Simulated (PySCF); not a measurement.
Ions at one geometry of [ThOCl]+

PySCF 2.14.0, RKS PBE0, Th Stuttgart RSC 1997 with ECP60, O def2-SVP, Cl def2-SVP; non-relativistic Hamiltonian with scalar-relativistic core potentials where named; density fitting; no spin-orbit coupling; singlets restricted, open shells unrestricted. The geometry is relaxed for charge +1, singlet, vacuum:

```xyz
3

Th    0.1873    0.0000   -0.3571
O     1.6560    0.0000    0.6968
Cl   -1.9698    0.0000    0.9549
```

Energies count from the relaxed state; an electron taken off or put on is at rest in vacuum. Charges and spins are Mulliken's.

| state | energy (eV) | spin squared | charge on Th1 (e) | spin on Th1 (e) | dipole about the centre of mass (D) |
| --- | --- | --- | --- | --- | --- |
| charge +1, singlet, vacuum | 0.00 | 0.00 | 1.47 | 0.00 | 6.12 |
| charge 0, doublet, vacuum | -6.28 | 0.75 | 0.66 | 1.04 | 4.18 |

What does the state charge +2, doublet, vacuum give?

energy (eV) 16.03, spin squared 0.76, charge on Th1 (e) 1.97, spin on Th1 (e) 0.02, dipole about the centre of mass (D) 3.91.

With an electron taken off (doublet) the charges change, summed by element, by Th +0.50 e, O +0.15 e, Cl +0.35 e. The vertical ionisation energy is 16.03 eV, against −ε(HOMO) = 13.73 eV of the relaxed state. The level lies 2.3 eV too high, as is usual for semilocal functionals and global hybrids, which keep a self-interaction error.

With an electron put on (doublet) the charges change, summed by element, by Th -0.81 e, O -0.07 e, Cl -0.12 e. The vertical electron affinity is 6.28 eV, against −ε(LUMO) = 7.85 eV of the relaxed state.

Open shells may have lower solutions than those found.

No other spin state of this charge was computed.

Cost: 4 timed runs behind this (inputs of 3 atoms) took 4 to 38 s of wall time each, on 2 threads of Arm Neoverse V1. The hosts were shared with other jobs.
